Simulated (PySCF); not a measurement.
## Diatomics of Br with the alkaline earths

PBE with triple-zeta basis sets in PySCF, for the lowest determinant that a PBE0 search found; no spin–orbit coupling. De refers to high-spin ground-configuration atoms. A positive dipole means M(−)Br(+).

```tsv
M	basis	state (unpaired electrons)	Re (Å)	ωe (cm⁻¹)	De (eV)	μ (D)
Be	x2c-TZVPPall	doublet (σ ↑)	1.976	682	3.62	-0.59
Mg	x2c-TZVPPall	doublet (σ ↑)	2.381	352	2.85	-3.17
Ca	def2-TZVPP	doublet (σ ↑)	2.590	283	3.92	-3.99
Sr	x2c-TZVPPall	doublet (σ ↑)	2.728	212	3.87	-4.65
Ba	x2c-TZVPPall	doublet (σ ↑)	2.836	192	4.32	-4.97
Ra	cc-pVTZ-X2C/cc-pVTZ-DK	doublet (σ ↑)	2.951	165	3.82	-5.93
```

The shortest bond is that of BeBr (1.976 Å), the longest that of RaBr (2.951 Å). BaBr is bound most strongly (4.32 eV) and MgBr least (2.85 eV).

The rows differ in basis set, which adds steps of its own.

Down a group the atoms grow and get heavier, so bonds lengthen and wavenumbers fall; this series shows no clear exception.

These are scalar-relativistic numbers at best; spin–orbit coupling would shift them, the dissociation energy most. States were picked by a PBE0 search and need not be the measured ground states.
